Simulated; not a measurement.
`BB[SiH3]` + `[NH2][GeH]([OH])[CH2]Cl` → `BB(N)[SiH3]` + `[OH][GeH2][CH2]Cl`  (redistribution)

Gas-phase electronic energies from the program, PBE0-D4/def2-TZVP geometries. CCSD(T)/CBS is the MP2 limit (def2-TZVPP, def2-QZVPP) plus CCSD(T) − MP2 in def2-TZVPP, frozen cores. DFT in def2-TZVPP. B3LYP here is the variant with VWN-RPA as its local correlation; programs differ in this. For Ge outer-core shells are correlated without core-valence functions, which leaves a few kJ/mol of doubt a bond. Scalar relativity is left out up to krypton. One conformer a species, not always the lowest.

```csv
level,ΔE (kJ/mol)
PBE-D4,-106.7
B3LYP-D4,-102.7
CCSD(T)/def2-TZVPP,-98.2
SCS-MP2/def2-QZVPP,-96.6
```

Q: What does CCSD(T)/CBS give? (An estimate is asked.)

A: the program gave: -97.6 kJ/mol. The listed levels differ from it by -9.1, -5.1, -0.6, 1.0 kJ/mol.

Largest T1 diagnostic among the species: 0.015.

In def2-TZVPP, CCSD(T) changes the Hartree–Fock value by −11.0 kJ/mol (the triples alone add −2.3 kJ/mol) and MP2 changes it by −11.6 kJ/mol.

CCSD(T)/CBS has its own doubt, a few kJ/mol and more with outer-core shells, so smaller differences from it don't rank the levels.

Wall-clock times of runs on species here (9 to 11 atoms): PBE-D4/def2-TZVPP single point (4 runs), 1.4 to 4.7 s each; PBE0-D4/def2-TZVP vibrational analysis (3 runs), 47 s to 2 min each. They ran on 2 to 4 threads of various AMD EPYC, Arm Neoverse and Intel Xeon processors (where recorded). Some hosts were shared with other jobs. The program was a development build.
